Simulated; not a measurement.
Results of a calculation; reference values are marked as such.
Species: neutral nobelium. Configuration: [Rn] 5f14 7s2. Code: a radial shooting solver on a logarithmic mesh with Libxc functionals. Model: scalar-relativistic Kohn-Sham, BLYP, spin-unpolarised, spherical densities, finite nucleus; Fermi nuclear charge, rms radius 5.9 fm (estimated from 0.836 A^(1/3) + 0.57 fm).

Normalised radial functions P(r) = r R(r), r in bohr:

r,5s
0.001521,0.2668
0.001785,0.2859
0.002095,0.3041
0.002458,0.3204
0.002885,0.3337
0.003386,0.3427
0.003973,0.3457
0.0047,0.3402
0.005515,0.3243
0.006472,0.2957
0.007595,0.2521
0.008913,0.1916
0.01046,0.1131
0.01227,0.0173
0.0144,-0.0930
0.0169,-0.2115
0.02,-0.3335
0.02347,-0.4318
0.02754,-0.4937
0.03232,-0.4984
0.03792,-0.4277
0.0445,-0.2723
0.05222,-0.0396
0.06129,0.2390
0.07192,0.5053
0.08508,0.6858
0.09984,0.6815
0.1172,0.4592
0.1375,0.0421
0.1613,-0.4599
0.1893,-0.8676
0.2222,-0.9939
0.2607,-0.7310
0.306,-0.1196
0.362,0.6854
0.4248,1.3313
0.4985,1.6479
0.585,1.5813
0.6865,1.2378
0.8056,0.8037
0.9453,0.4338
1.109,0.1935
1.302,0.0703
1.54,0.0191
1.807,0.0042
2.121,0.0007
2.489,0.0001
2.921,0.0000
3.427,0.0000
4.022,0.0000
4.72,0.0000
5.539,0.0000
6.552,0.0000
7.689,0.0000
9.023,0.0000
10.59,0.0000
12.43,0.0000

5s: eigenvalue -471.84 eV, 4 radial nodes at r = 0.0126, 0.0535, 0.139, 0.314 bohr, <r> = 0.545 bohr, 90 % of the charge inside 0.768 bohr.

Timing: the run behind this took 0.19 s of wall time on one thread (processor not recorded).
